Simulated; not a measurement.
Results of a calculation; reference values are marked as such.
Bi V, configuration [Xe] 4f14 5d10 6s1. Code: a radial shooting solver on a logarithmic mesh with Libxc functionals. Model: scalar-relativistic Kohn-Sham, LDA (Slater exchange, Perdew-Wang correlation), spin-polarised, spherical densities, finite nucleus; open shells are filled with parallel spins first (spin-orbit coupling, left out, can overturn this in heavy ions); Fermi nuclear charge, rms radius 5.5211 fm.

Radial electron density D(r) = 4 pi r^2 rho(r):

| r (bohr) | D(r) (e/bohr) | spin D(r) |
|---|---|---|
| 0.0008115 | 9.679 | 0.00125 |
| 0.0009372 | 11.93 | 0.00154 |
| 0.001082 | 14.65 | 0.00188 |
| 0.00125 | 17.92 | 0.00229 |
| 0.001455 | 22.06 | 0.00280 |
| 0.001681 | 26.72 | 0.00336 |
| 0.001941 | 32.17 | 0.00401 |
| 0.002259 | 38.85 | 0.00478 |
| 0.002609 | 46.06 | 0.00558 |
| 0.003014 | 54.13 | 0.00644 |
| 0.00348 | 62.93 | 0.00731 |
| 0.004052 | 72.83 | 0.00819 |
| 0.004679 | 82.45 | 0.00892 |
| 0.005404 | 91.88 | 0.00944 |
| 0.006291 | 101.0 | 0.00965 |
| 0.007265 | 108.2 | 0.00940 |
| 0.008391 | 113.4 | 0.00862 |
| 0.00969 | 116.1 | 0.00727 |
| 0.01128 | 116.0 | 0.00529 |
| 0.01303 | 113.3 | 0.00311 |
| 0.01505 | 109.1 | 0.00107 |
| 0.01752 | 104.9 | -0.000283 |
| 0.02023 | 103.0 | -0.0000618 |
| 0.02336 | 105.4 | 0.00221 |
| 0.02698 | 113.0 | 0.00666 |
| 0.03141 | 126.1 | 0.0129 |
| 0.03628 | 140.7 | 0.0184 |
| 0.04189 | 152.8 | 0.0208 |
| 0.04877 | 158.0 | 0.0177 |
| 0.05632 | 153.4 | 0.00933 |
| 0.06505 | 141.6 | -0.000822 |
| 0.07512 | 129.2 | -0.00608 |
| 0.08746 | 123.8 | 0.000344 |
| 0.101 | 129.6 | 0.0173 |
| 0.1166 | 141.5 | 0.0345 |
| 0.1358 | 148.5 | 0.0371 |
| 0.1568 | 140.0 | 0.0202 |
| 0.1811 | 118.1 | 0.000769 |
| 0.2092 | 95.07 | 0.00437 |
| 0.2435 | 84.52 | 0.0394 |
| 0.2812 | 89.94 | 0.0697 |
| 0.3248 | 99.00 | 0.0580 |
| 0.3781 | 97.37 | 0.00963 |
| 0.4366 | 81.40 | -0.00493 |
| 0.5043 | 59.26 | 0.0581 |
| 0.5824 | 41.21 | 0.156 |
| 0.678 | 31.23 | 0.183 |
| 0.783 | 27.62 | 0.0885 |
| 0.9043 | 24.94 | -0.0330 |
| 1.053 | 20.52 | -0.0210 |
| 1.216 | 15.19 | 0.191 |
| 1.404 | 10.09 | 0.502 |
| 1.622 | 6.106 | 0.733 |
| 1.888 | 3.263 | 0.759 |
| 2.18 | 1.627 | 0.595 |
| 2.518 | 0.7151 | 0.361 |
| 2.931 | 0.2507 | 0.161 |
| 3.385 | 0.07477 | 0.0560 |
| 3.909 | 0.01722 | 0.0143 |
| 4.515 | 0.002917 | 0.00261 |
| 5.256 | 0.0003027 | 0.000284 |

D(r) has 4 maxima, at r = 0.0103, 0.0488, 0.136, 0.346 bohr, and minima at 0.0202, 0.0868, 0.245 bohr, inside which lie 1.87, 10.96, 30.03 electrons.

The run behind this took 0.35 s of wall time on one thread (processor not recorded).
